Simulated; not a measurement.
Input:

Input:
```yaml
crystal:
  periodic: [false, false, false]
  atoms:
    - {symbol: P, position_ang: [0.03250720, -0.05666463, 0.05072503]}
    - {symbol: H, position_ang: [0.00392946, -0.00963856, -1.35582486]}
    - {symbol: H, position_ang: [1.39733700, 0.61532213, 0.12299923]}
    - {symbol: H, position_ang: [-0.65116604, 1.13786303, 0.34586113]}
    - {symbol: H, position_ang: [-1.23770843, -0.89357720, 0.12608909]}
basis:
  gaussian:
    orbitals: def2-SVP
magnetization: {spin_polarized: true, initial_magnetization: 1}
correlation: {method: ccsd_t, electrons: outside_noble_gas}
```

Question: Which total energy does the run end on?

Answer: -343.03353 Eh (CCSD(T)/def2-SVP). The basis has 38 functions.
